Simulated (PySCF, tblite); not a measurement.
Isomers of C8H12Cl2, one GFN2-xTB conformer each. Single-point energies are computed at PBE0/pcSseg-1 (PySCF, gas phase, no added dispersion term), electronic only.

```tsv
SMILES	GFN2-xTB relative energy (kJ/mol)
C[C@@H]1CCCC(=C(Cl)Cl)C1	0.0
C/C(=C/CC1CC1)C(Cl)Cl	148.1
C=CCC/C=C(/C)C(Cl)Cl	172.6
```

Conformers: `[CH3:1][C@@H:2]1[CH2:3][CH2:4][CH2:5][C:6](=[C:7]([Cl:8])[Cl:9])[CH2:10]1` with C1–C2–C3–C4 180°, C2–C3–C4–C5 58°, C3–C4–C5–C6 -56°, C4–C5–C6–C7 -120°; `[CH3:1]/[C:2](=[CH:3]/[CH2:4][CH:5]1[CH2:6][CH2:7]1)[CH:8]([Cl:9])[Cl:10]` with C2–C3–C4–C5 104°, C3–C4–C5–C6 -155°, C1–C2–C8–Cl9 64°; `[CH2:1]=[CH:2][CH2:3][CH2:4]/[CH:5]=[C:6](/[CH3:7])[CH:8]([Cl:9])[Cl:10]` with C1–C2–C3–C4 -124°, C2–C3–C4–C5 -178°, C3–C4–C5–C6 -88°, C5–C6–C8–Cl9 111°.

Question: What does PBE0/pcSseg-1 give for the same structures?

Answer: 
```tsv
SMILES	PBE0/pcSseg-1 E (Eh)	PBE0/pcSseg-1 (kJ/mol)	GFN2-xTB (kJ/mol)	point group
C[C@@H]1CCCC(=C(Cl)Cl)C1	-1231.71205	0.0	0.0	C1
C=CCC/C=C(/C)C(Cl)Cl	-1231.67017	109.9	172.6	C1
C/C(=C/CC1CC1)C(Cl)Cl	-1231.66767	116.5	148.1	C1
```

Both levels put the same isomer lowest; measured from each level's own lowest isomer, the values differ by up to 62.7 kJ/mol (C=CCC/C=C(/C)C(Cl)Cl: 172.6 against 109.9). As drawn, the highest has a three-membered ring, which the lowest lacks. Neighbours about 10 kJ/mol apart or less (C=CCC/C=C(/C)C(Cl)Cl and C/C(=C/CC1CC1)C(Cl)Cl) can change places with a better method, another conformer or zero-point energy.

Question: Which frontier levels, dipoles and rotational constants go with these structures?

Answer: 
```
                  SMILES  HOMO (eV, PBE0/pcSseg-1)  LUMO (eV)  dipole (D)       A, B, C (MHz)
C[C@@H]1CCCC(=C(Cl)Cl)C1                     -6.90      -0.05        2.57  1503, 641.9, 475.0
    C=CCC/C=C(/C)C(Cl)Cl                     -7.37      -0.61        2.46  1377, 488.0, 442.7
   C/C(=C/CC1CC1)C(Cl)Cl                     -7.43      -0.50        2.61  1454, 545.1, 495.3
```

Question: What happens when harmonic zero-point energies from GFN2-xTB frequencies are added?

Answer: 
```csv
SMILES,ZPE (kJ/mol),electronic (kJ/mol),with ZPE (kJ/mol)
C[C@@H]1CCCC(=C(Cl)Cl)C1,476.3,0.0,0.0
C=CCC/C=C(/C)C(Cl)Cl,462.1,109.9,95.7
C/C(=C/CC1CC1)C(Cl)Cl,466.4,116.5,106.6
```

The zero-point energies span 14.2 kJ/mol. The order is unchanged.

Wall-clock times with 22 atoms in the input: PBE0/pcSseg-1 NMR shielding in PySCF (3 runs), 60 to 89 s each. They ran on one thread of Intel Xeon or Intel Xeon Platinum 8581C. The times give a sense of scale. The hosts were shared with other jobs.
